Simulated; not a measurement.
Reactions of C₅H₁₂O, SMILES `CCCCCO`.

Calculated with an electronic-structure code (gas phase, PBE0-D4/def2-TZVP geometries, no zero-point term in ΔE). CBS: MP2 limit from def2 TZ/QZ plus the TZ coupled-cluster correction, frozen cores. This one scheme is used for every species. DFT in def2-TZVPP. Each species was taken in one conformer, which may not be the lowest.

```csv
reaction,ωB97M-V (kcal/mol),B2PLYP (kcal/mol),MP2/CBS(def2) (kcal/mol)
`CCCCCO` → `COC(C)(C)C`,3.6,4.2,4.2
`CCCCCO` + HCl → `OCCCCl` + `CC`,3.6,2.4,3.9
`CCCCCO` + `CCC` → `CCCCCCCO` + CH₄,-1.5,-0.6,-2.1
`CCCCCO` + H₂O → `OCCO` + `CCC`,8.2,7.0,11.8
`CCCCCO` + `C=COC` → `C=COCCCC` + `CCO`,-3.3,-3.3,-3.3
```

Problem. Give the CCSD(T)/CBS values in the same order. (An estimate is asked.)

Solution. The calculation gave: 4.0, 4.0, -1.8, 10.2, -3.2 kcal/mol.

Largest T1 diagnostic: 0.012, for `C=COC`.

Wall-clock times of runs on species here: PBE0-D4/def2-TZVP vibrational analysis (7 runs), 0.8 s to 2.3 min each. They ran on 2 threads (processor not recorded). Development build of the program.
